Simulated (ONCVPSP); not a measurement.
**Pseudopotential generation for neptunium: ONCV, LDA (Perdew-Wang 92), scalar-relativistic.**

| Property | Result |
| --- | --- |
| Element | neptunium |
| Generator | ONCVPSP 4.0.1 |
| Type | optimised norm-conserving Vanderbilt (ONCV) |
| Functional | LDA (Perdew-Wang 92) |
| Relativity | scalar-relativistic |
| Frozen core | [Rn] |
| Valence charge | 7 |
| Reference configuration | 5f4 6d1 7s2 |
| Partial waves | 7s: rc 3.55 bohr, ncon 3, nbas 8, qcut 1.9 1/bohr, 3 projectors, debl 2.1 Ha; p scattering state at 0.23 Ha: rc 3.85 bohr, ncon 3, nbas 7, qcut 1.7 1/bohr, 1 projector; 6d: rc 2.80 bohr, ncon 4, nbas 9, qcut 2.9 1/bohr, 2 projectors, debl 1.9 Ha; 5f: rc 1.50 bohr, ncon 4, nbas 9, qcut 9.8 1/bohr, 2 projectors, debl 2.4 Ha |
| Local potential | polynomial inside 1.35 bohr (lpopt 5, dvloc0 0 Ha) |
| Core correction | none |

In the p channel the program set the typed energies aside and used 0.050 Ha.

Problem. Estimate the cutoffs (Ha) at which the residual kinetic energy of the hardest occupied pseudo-wave falls to 1 and 0.1 mHa per electron.

Solution. 42 Ha and 48 Ha.

Problem. Does the potential have ghost states?

Solution. Ghosts flagged at negative energy: s at -118.6 eV, p at -153.2 eV (a further GHOST(-) flag falls on a real empty level of the atom); GHOST(+) flagged for s at 78.9 eV, d at 132.7 eV. A true bound ghost makes a file unfit for plane-wave use.

Problem. Which valence shell sets the plane-wave cutoff?

Solution. 5f: 42 Ha for 1 mHa per electron, against 5 Ha for 6d.

Its largest configuration-test error is -329 meV (5f5 6d1 7s0). 1 of 4 tests not solved or not reliable.

The ONCVPSP run behind this took 9.4 s of wall time on one thread (processor not recorded).
